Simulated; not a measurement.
Computed with an electronic-structure code on PBE0-D4/def2-TZVP structures; ΔE is electronic, products minus reactants. CBS: MP2 limit from def2 TZ/QZ plus the TZ coupled-cluster correction, frozen cores. Functionals use def2-TZVPP. For Ge outer-core shells are correlated without core-valence functions, which leaves a few kJ/mol of doubt a bond. Scalar relativity is left out up to krypton. Each species was taken in one conformer, which may not be the lowest.

Reaction (formal exchange of groups at a B–N bond): `NB(Cl)Cl` + `NC[SiH2][GeH3]` → `ClB(Cl)[SiH2][GeH3]` + `NCN`

`NB(Cl)Cl`:

```xyz
6

N    -0.481    0.474    0.445
B     0.342   -0.337   -0.317
Cl    2.050   -0.495    0.085
Cl   -0.308   -1.218   -1.695
H    -1.460    0.586    0.244
H    -0.143    0.990    1.238
```

`NC[SiH2][GeH3]`:

Z-matrix (Å, degrees):
```
C
Si 1 1.889
N 1 1.457 2 110.7
H 1 1.095 2 106.5 3 118.0
H 1 1.102 2 109.1 3 -127.7
Ge 2 2.382 1 110.6 3 58.3
H 2 1.490 1 109.4 3 177.7
H 2 1.487 1 110.5 3 -62.7
H 3 1.012 1 111.3 2 177.5
H 3 1.012 1 111.3 2 -63.2
H 6 1.538 2 111.7 1 -173.9
H 6 1.541 2 111.3 1 -53.6
H 6 1.540 2 110.8 1 65.7
```

`ClB(Cl)[SiH2][GeH3]`:

Z-matrix (Å, degrees):
```
Si
Ge 1 2.387
B 1 2.008 2 106.2
H 1 1.487 2 109.1 3 120.0
H 1 1.487 2 109.1 3 -120.0
H 2 1.537 1 110.0 3 59.7
H 2 1.537 1 110.0 3 -59.9
H 2 1.537 1 110.6 3 179.9
Cl 3 1.745 1 120.7 2 -87.7
Cl 3 1.745 1 120.7 2 88.1
```

`NCN`:

Z-matrix (Å, degrees):
```
C
N 1 1.459
N 1 1.440 2 113.7
H 1 1.094 2 106.9 3 -119.6
H 1 1.099 2 113.6 3 122.8
H 2 1.013 1 110.9 3 166.8
H 2 1.014 1 110.8 3 -74.4
H 3 1.012 1 110.9 2 70.0
H 3 1.014 1 109.4 2 -47.9
```

| species | B2PLYP energy (Eh) |
| --- | --- |
| `NB(Cl)Cl` | -1001.07859 |
| `NC[SiH2][GeH3]` | -2464.22266 |
| `ClB(Cl)[SiH2][GeH3]` | -3314.08734 |
| `NCN` | -151.14725 |

**Question.** Work out ΔE.

**Answer.** ΔE = (-3314.08734) + (-151.14725) − (-1001.07859) − (-2464.22266) = 0.06666 Eh = +175.0 kJ/mol. CCSD(T)/CBS gives +172.6 kJ/mol.

Largest T1 diagnostic among the species: 0.013.

From PBE to PBE0 (25 % exact exchange), in def2-TZVPP and without D4, ΔE moves by +7.1 kJ/mol.

Wall times of runs on species here (6 to 13 atoms): PBE0-D4/def2-TZVPP single point (4 runs), 1.9 to 4.2 s each on 2 to 4 threads, plus one NVIDIA H100 GPU for one of the runs; PBE0-D4/def2-TZVP relaxation (4 runs), 14 to 48 s each on 2 to 4 threads, plus one NVIDIA H100 GPU for one of the runs; CCSD(T)/def2-TZVPP single point (4 runs), 4.8 s to 4.7 min each on 2 to 4 threads, plus one NVIDIA H100 GPU for 2 of the runs; PBE0-D4/def2-TZVP vibrational analysis (2 runs), 59 to 65 s each on 2 threads. They ran on AMD EPYC 7R13 or Arm Neoverse V1. The hosts and some GPUs were shared, and the program was a development build.
